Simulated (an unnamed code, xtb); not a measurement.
**C3H7GeNO: which of two isomers lies lower**

We compare a, `CC[O][GeH2][C]#N`, a singlet, with b, `O=[C]1NC[CH2][GeH2]1`, a singlet. Both are isolated molecules in the gas phase, relaxed with r2SCAN-D4/def2-SVP; the shapes shown needn't be the lowest conformers.

a (Å):

```xyz
13

C     0.1479    1.6289   -0.2372
C    -0.4206    0.7376    0.8436
C     0.1052   -1.1988    3.6262
Ge   -0.2846   -1.8411    1.8421
N     0.3416   -0.7701    4.6833
O     0.1737   -0.5533    0.7193
H     1.2401    1.7093   -0.1300
H    -0.0709    1.2135   -1.2326
H    -0.2865    2.6386   -0.1738
H    -1.5234    0.6662    0.7444
H    -0.2096    1.1624    1.8454
H    -1.7905   -2.1247    1.7961
H     0.6165   -3.0276    1.5305
```

b (Å):

```tsv
atom	x (Å)	y (Å)	z (Å)
C	-1.6954	0.9100	0.7683
C	0.0506	-0.6001	-0.1428
C	1.0440	0.4813	0.3194
Ge	0.0126	1.5403	1.6158
N	-1.3079	-0.0696	-0.1127
O	-2.8434	1.2759	0.9266
H	-2.0525	-0.5687	-0.5972
H	0.2777	-0.9398	-1.1676
H	0.1352	-1.4904	0.5119
H	1.3068	1.1447	-0.5207
H	1.9721	0.0335	0.7017
H	0.1520	1.0577	3.0662
H	0.2310	3.0521	1.5211
```

Runs give these differences E(b) − E(a): GFN2-xTB −0.700 eV; HF/STO-3G +0.377 eV (at GFN2-xTB geometries); r2SCAN-D4/def2-SVP//GFN2-xTB −0.633 eV.

Question: Estimate which is lower in electronic energy at CCSD(T)/def2-SVP + ΔMP2/def2-TZVPP, and by roughly how much.

Answer: The CCSD(T)/def2-SVP + ΔMP2/def2-TZVPP calculation puts structure a lower, by 0.105 eV.

How the difference moves with the method:

```csv
level,geometry,E(b) − E(a) (eV),departure from the last row (eV),"job, with rough time for the two"
GFN2-xTB,GFN2-xTB,−0.700,−0.805,optimisation
HF/STO-3G,GFN2-xTB,+0.377,+0.272,"single point, 0.36 s"
r2SCAN-D4/def2-SVP//GFN2-xTB,GFN2-xTB,−0.633,−0.738,"single point, 3.3 s"
r2SCAN-D4/def2-SVP,r2SCAN-D4/def2-SVP,−0.588,−0.694,"optimisation, 46 s"
HF/def2-SVP,r2SCAN-D4/def2-SVP,+0.218,+0.113,part of the CCSD(T) run
MP2/def2-SVP,r2SCAN-D4/def2-SVP,+0.116,+0.011,part of the CCSD(T) run
CCSD(T)/def2-SVP,r2SCAN-D4/def2-SVP,+0.094,−0.011,single point
CCSD(T)/def2-SVP + ΔMP2/def2-TZVPP,r2SCAN-D4/def2-SVP,+0.105,,"single point, 61 s"
```

As drawn, b has 1 C=O, 2 C–N, 1 C–Ge, 1 N–H in place of 1 C–O, 1 Ge–O, 1 C≡N, 1 C–H. Structure a has no ring, b a 5-membered ring.

GFN2-xTB, r2SCAN-D4/def2-SVP//GFN2-xTB, r2SCAN-D4/def2-SVP put the two in the other order. The largest departure from CCSD(T)/def2-SVP + ΔMP2/def2-TZVPP is that of GFN2-xTB, 0.805 eV. The last row adds to CCSD(T) the change of the MP2 difference between the two basis sets, here +0.011 eV.

With thermal terms from frequencies at re-optimised GFN2-xTB minima (ideal gas, soft modes damped towards free rotors, one conformer each, 298.15 K, 1 atm): on the last row, ΔE + ΔZPE = +0.180, ΔH = +0.129, ΔG = +0.260 eV.

The correlated steps freeze 14 core orbitals; the filled d shell of Ge is correlated, in a basis made for valence electrons. Programs: unnamed code, xtb 6.7.1; the last row on 4 threads of Arm Neoverse V2 on a shared host.
